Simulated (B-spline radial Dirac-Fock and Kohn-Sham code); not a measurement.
**The M5-N45N45 Auger spectrum of Th²⁶⁺**

System: the Th²⁶⁺ ion in the configuration [Kr] 4d10 4f14 5s2 5p2.

The computed values come from a radial finite-basis atomic code: Dirac-Fock (average of configuration) total-energy differences with a finite nucleus, the Breit interaction including its frequency dependence, and self-energy and vacuum-polarisation corrections. The two-hole levels come from diagonalising the Coulomb interaction among the jj configurations; intensities are independent-particle Coulomb rates. Kinetic energies are from the vacuum level. Electron correlation is not included. Open outer shells are spectators and are not coupled to the holes.

| kinetic energy (eV) | J | leading jj holes (weight) | leading LS term (weight) | intensity (%) |
| --- | --- | --- | --- | --- |
| 1206.6 | 0 | N4N4 (0.99) | ¹S0 (0.50) | 0.3 |
| 1218.4 | 2 | N4N4 (0.99) | ³F2 (0.61) | 0.6 |
| 1252.4 | 4 | N4N5 (0.99) | ¹G4 (0.86) | 21.5 |
| 1253.3 | 1 | N4N5 (1.00) | ³P1 (1.00) | 6.3 |
| 1255.3 | 2 | N4N5 (0.99) | ³P2 (0.51) | 9.8 |
| 1259.9 | 3 | N4N5 (1.00) | ³F3 (1.00) | 10.3 |
| 1283.9 | 0 | N5N5 (0.99) | ³P0 (0.50) | 5.5 |
| 1293.5 | 2 | N5N5 (1.00) | ¹D2 (0.49) | 19.0 |
| 1297.7 | 4 | N5N5 (0.99) | ³F4 (0.86) | 26.7 |

The strongest line, by its leading LS label ³F4, lies at 1297.7 eV. The mean weight of the leading component is 0.99 in jj and 0.70 in LS coupling, so jj labels describe these levels better.
